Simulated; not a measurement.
C₄H₆Si (`C=C1[SiH2]C1=C`). Charge 0, multiplicity 1. Geometry: relaxed with PBE0-D4/def2-TZVP.

```xyz
11

C     0.309    1.514   -1.158
C     0.249    0.303   -0.616
Si    0.521   -1.510   -0.562
C    -0.242   -0.323    0.608
C    -0.845    0.039    1.736
H     0.755    1.677   -2.133
H    -0.086    2.390   -0.647
H     1.872   -2.058   -0.298
H    -0.327   -2.419   -1.369
H    -1.097   -0.687    2.502
H    -1.109    1.075    1.937
```

Task: What is the dipole moment at r2SCAN/def2-TZVPP? (Estimate.)

Result: Computed: 0.18 D, with components (-0.05, 0.16, 0.06) D in this frame, pointing from negative to positive charge.

Task: And with PBE, B3LYP, ωB97M-V? (Estimate.)

Result: The calculation gave: PBE 0.21 D, B3LYP 0.04 D, ωB97M-V 0.01 D.

Task: Give the Mulliken charges with r2SCAN, ωB97M-V, B3LYP in def2-TZVPP. (An estimate is asked.)

Result: Computed: 
```tsv
atom	r2SCAN	ωB97M-V	B3LYP
C1	-0.17	-0.20	-0.21
C2	-0.12	-0.13	-0.09
Si3	0.39	0.27	0.31
C4	-0.12	-0.13	-0.09
C5	-0.17	-0.20	-0.21
H6	0.09	0.11	0.11
H7	0.08	0.10	0.10
H8	-0.07	-0.02	-0.06
H9	-0.07	-0.02	-0.06
H10	0.09	0.11	0.11
H11	0.08	0.10	0.10
```

B3LYP here is the variant with VWN-RPA as its local correlation; programs differ in this.

Wall times of runs on this molecule (11 atoms): PBE0-D4/def2-TZVPP single point, 3.8 s; wB97M-V/def2-TZVPP single point, 9.5 s; PBE0-D4/def2-TZVP relaxation, 33 s. They ran on 4 threads of AMD EPYC 7R43. The hosts were shared with other jobs. The program was a development build.
